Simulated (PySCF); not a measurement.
C₃H₁₀Si₂.
Structure used (GFN2-xTB), in Å, numbered top down from 1:
```
atom  x, y, z in Å
C1     2.1306   -0.2996   -0.5367
Si2    0.6257   -0.3420    0.6167
C3    -0.9264   -1.1682   -0.1589
Si4   -1.8814    0.4947   -0.1992
C5    -0.3685    1.3025    0.6595
H6     2.5478   -1.2922   -0.6729
H7     1.8616    0.0846   -1.5158
H8     2.9150    0.3342   -0.1355
H9     1.0104   -0.8658    1.9364
H10   -1.3866   -1.9238    0.4720
H11   -0.7707   -1.6315   -1.1297
H12   -3.1189    0.5138    0.5848
H13   -2.1472    1.0024   -1.5485
H14   -0.5753    1.6678    1.6618
H15    0.0793    2.1311    0.1168
```

Closed-shell single points with PySCF (density fitting; grid level 2 and gas phase unless stated) on one GFN2-xTB geometry.

Question: Rank these settings by the HOMO energy, lowest first.
A. CAM-B3LYP/def2-SVPD
B. PBE0/pcSseg-1
C. KT3/pcSseg-0, grid level 3

Answer: A (-8.96 eV), B (-7.69 eV), C (-6.88 eV).

Question: Rank these settings by the number of (spherical) basis functions, lowest first.
A. PBE0/pcSseg-1
B. CAM-B3LYP/def2-SVPD
C. KT3/pcSseg-0, grid level 3

Answer: C (73), A (149), B (188).

All figures of these runs:

```tsv
settings	basis functions	SCF cycles	E (Eh)	HOMO (eV)	LUMO (eV)	dipole (D)
PBE0/pcSseg-1	149	12	-698.9029	-7.69	0.31	0.58
CAM-B3LYP/def2-SVPD	188	12	-698.9994	-8.96	1.02	0.59
KT3/pcSseg-0, grid level 3	73	14	-704.9484	-6.88	-0.40	0.42
```

Cycle counts include a coarse-grid stage where the run had one. KT3 was designed for NMR shieldings or shifts; total energies of different functionals aren't comparable.

Wall time of the runs with 15 atoms in the input: PBE0/pcSseg-1 NMR shielding, 23 s; TDDFT CAM-B3LYP/def2-SVPD, 26 s; KT3/pcSseg-0 NMR shielding, 32 s. They ran on one thread (processor not recorded). This isn't a like-for-like benchmark.
